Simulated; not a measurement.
# BH5O2Si: structure from calculated spectroscopic constants

These gas-phase data were calculated for one isomer of BH5O2Si at r2SCAN-D4/def2-SVP (harmonic, unscaled wavenumbers; equilibrium rotational constants with average atomic masses):

* rotational constants: 15.08, 3.647, 3.043 GHz
* all wavenumbers above 1500 cm⁻¹: 3881, 2602, 2258, 2240, 2236

Candidates:

(1) `BO[SiH2]O`, a singlet
(2) `OBO[SiH3]`, a singlet

Problem. Which candidate do the data belong to?

Solution. Candidate (2). 1 mode lies between 2350 and 2900 cm⁻¹, one for each B–H bond, while (1) has 2.

The same quantities for all candidates:

```
     rotational constants (GHz)   wavenumbers above 1500 cm⁻¹  E above the lowest, r2SCAN-D4/def2-SVP (kcal/mol)
(1)         16.37, 3.514, 3.237  3887, 2627, 2522, 2284, 2253                                               15.5
(2)         15.08, 3.647, 3.043  3881, 2602, 2258, 2240, 2236                                                0.0
```

Each candidate is one conformer. Programs: an electronic-structure code.

Timing: 4 timed runs behind this (inputs of 9 atoms) needed 22 to 73 s of wall time each, on 2 threads of Arm Neoverse V1. Launch command: `dft run input.yaml --threads 2 --pin off --max-ram 4350MiB --events-out events.jsonl --progress --plain --runs-dir runs`. The hosts were shared with other jobs. The program was a development build.
